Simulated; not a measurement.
Values are calculated unless marked as measured or tabulated.
The roentgenium anion Rg- inside a hard spherical wall (all orbitals vanish at R), configuration held at [Rn] 5f14 6d10 7s2 and not refilled when levels cross. Level of theory: scalar-relativistic Kohn-Sham, PBEsol, spin-polarised, spherical densities, finite nucleus; Fermi nuclear charge, rms radius 6.05 fm (estimated from 0.836 A^(1/3) + 0.57 fm) (a radial shooting solver on a logarithmic mesh with Libxc functionals). Eigenvalues in eV for spin up, with the zero of energy where the potential of the charges vanishes at infinity; a dash marks a level that is unbound or too diffuse for the functional's potential to be trusted. A positive occupied level is held by the wall or, in an anion where self-interaction has pushed it up, behind a barrier. The pressure on the wall is -dE/dV.

| R (bohr) | E (hartree) | kinetic (hartree) | e(5f) | e(6p) | e(7s) | e(6d) | e(7p, empty) | e(7d, empty) | pressure (GPa) |
|---|---|---|---|---|---|---|---|---|---|
| 20 | -45771.1685 | 60081.816 | -55.674 | -48.652 | -1.344 | 1.036 | 2.597 | 2.968 | < 0.0001 |
| 15 | -45771.1685 | 60081.816 | -55.666 | -48.644 | -1.338 | 1.043 | 3.393 | 4.227 | 0.000167 |
| 8 | -45771.1629 | 60081.856 | -55.296 | -48.280 | -1.051 | 1.374 | 5.645 | 10.089 | 0.203 |
| 7 | -45771.1528 | 60081.924 | -54.903 | -47.894 | -0.737 | 1.720 | 6.580 | 12.593 | 0.799 |
| 6 | -45771.1207 | 60082.126 | -54.009 | -47.028 | -0.007 | 2.492 | 8.281 | 16.711 | 3.61 |
| 4 | -45770.5280 | 60085.136 | -46.226 | -39.792 | 7.189 | 9.092 | 21.115 | 41.401 | 137 |
| 3 | -45768.0164 | 60096.082 | -30.406 | -26.023 | 26.401 | 23.475 | 51.721 | 88.549 | 1440 |
| 2.5 | -45763.0889 | 60116.536 | -12.069 | -10.385 | 55.793 | 42.380 | 95.270 | 147.29 | 6120 |

Time and hardware: 8 timed runs behind this took 0.44 to 0.54 s of wall time each (median 0.51 s), on one thread of Arm Neoverse N1. The hosts were shared with other jobs, which can slow a run.
